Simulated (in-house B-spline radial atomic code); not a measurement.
Checks on a self-consistent run for Fm57+, [Ne] 3s1 3p6 3d10 4s2 4p6 4d8. Level of theory: Dirac-Hartree-Fock, average of configuration, Fermi nucleus of rms radius 5.88517 fm; calculated with a radial B-spline atomic code at the basis-set limit.

| orbital | q | ε (Eh) | <1/r> | <r²> | small-component weight |
| --- | --- | --- | --- | --- | --- |
| 1s1/2 | 2 | -5375.70904 | 143.404 | 0.00020507 | 0.15515 |
| 2s1/2 | 2 | -1139.31404 | 37.0087 | 0.00297441 | 0.037231 |
| 2p1/2 | 2 | -1105.59083 | 37.0327 | 0.00200637 | 0.037491 |
| 2p3/2 | 4 | -890.12735 | 25.1325 | 0.00315377 | 0.030533 |
| 3s1/2 | 1 | -381.77414 | 13.4847 | 0.0189625 | 0.013218 |
| 3p1/2 | 2 | -365.78671 | 13.4145 | 0.0167604 | 0.013214 |
| 3p3/2 | 4 | -313.17303 | 10.2674 | 0.0223432 | 0.011256 |
| 3d3/2 | 4 | -290.58196 | 10.1218 | 0.0165317 | 0.011041 |
| 3d5/2 | 6 | -280.46929 | 9.54868 | 0.0179687 | 0.01058 |
| 4s1/2 | 2 | -173.03687 | 6.26102 | 0.0766763 | 0.0057445 |
| 4p1/2 | 2 | -166.00423 | 6.14773 | 0.0744101 | 0.0056148 |
| 4p3/2 | 4 | -148.82117 | 5.08325 | 0.0917347 | 0.0049841 |
| 4d3/2 | 3.2 | -138.20853 | 4.954 | 0.0846805 | 0.0047942 |
| 4d5/2 | 4.8 | -134.90269 | 4.74879 | 0.0894342 | 0.0046366 |

Electron-electron repulsion V_ee = 5769.8491 hartree.

(1) What total energy follows from the eigenvalues?

(2) Does the Dirac virial theorem hold?

(3) What diamagnetic shielding (Lamb formula) and susceptibility (Langevin formula) do the radii give?

## Answers

(1) The eigenvalues count the repulsion twice, so E = Σqε - V_ee = -26376.088 - 5769.849 = -32145.937 hartree; the run printed -32145.937.

(2) For a point nucleus E = -2c²Σq·w, with w the small-component weight. Here Σq·w = 0.85444 and c = 137.0360, so the ratio E/(-2c²Σq·w) is 1.001712; the finite nucleus accounts for the departure from 1.

(3) σ = (α²/3)Σq<1/r> = 798.38/(3·137.036²) = 14172 ppm, and χ = -0.79199×10⁻⁶·Σq<r²> = -1.353×10⁻⁶ cm³/mol with Σq<r²> = 1.7082 bohr². Both are non-relativistic formulas without the paramagnetism of open shells; for so heavy an element the full relativistic shielding is larger by tens of per cent and can be twice as large.

Run time: the run behind this took 0.27 s (wall time) on one thread (processor not recorded).
